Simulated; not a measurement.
The numbers below are computed, except where a source is named.
Numerical settings for the americium ion Am+, [Rn] 5f7 7s1. Code: a radial shooting solver on a logarithmic mesh with Libxc functionals. Model: scalar-relativistic Kohn-Sham, r2SCAN, spin-unpolarised, spherical densities, finite nucleus; meta-GGA in the generalised Kohn-Sham scheme; Fermi nuclear charge, rms radius 5.9048 fm. The defaults (mesh step 0.008 in ln r, mesh end at 40 bohr or more with all orbitals vanishing there, Anderson mixing 0.5 over 9 steps, residual threshold near 1e-9 with the energy settled to 1e-9 hartree or 1e-11 of itself, here a cap of 51 iterations) give E = -30369.411 hartree and 5f at -8.658 eV in 13 iterations. Run on one thread of a shared host, so times are rough (Arm Neoverse N1): 0.23 s of CPU time, 0.23 s wall, 13 iterations on 2398 mesh points. Changes against that run (0 stands for a change within the tolerance of the run):

setting                     iterations  converged  E (mhartree)  e(5f) (meV)  CPU (s)
mesh step in ln r 0.003             13        yes             0      -0.0413     0.58
mesh step in ln r 0.005             13        yes             0            0     0.36
mesh step in ln r 0.08               2         no      diverged            -     0.02
residual threshold 0.001            11        yes             0       -0.233     0.21
residual threshold 0.01             11        yes             0       -0.233     0.21
mixing 2.5                          16        yes      +0.00205     -0.00643     0.29
linear mixing, mixing 0.05          51         no         +83.5         -354     0.79
linear mixing, mixing 1             51         no     +5.23e+05    -1.43e+06        2
mixing history 20                   13        yes             0      +0.0287     0.23
iteration cap 5                      5         no         +42.3    +1.08e+03      0.1

No run marked as converged misses the energy by more than 1 mhartree. A mesh that ends early acts as a hard wall.
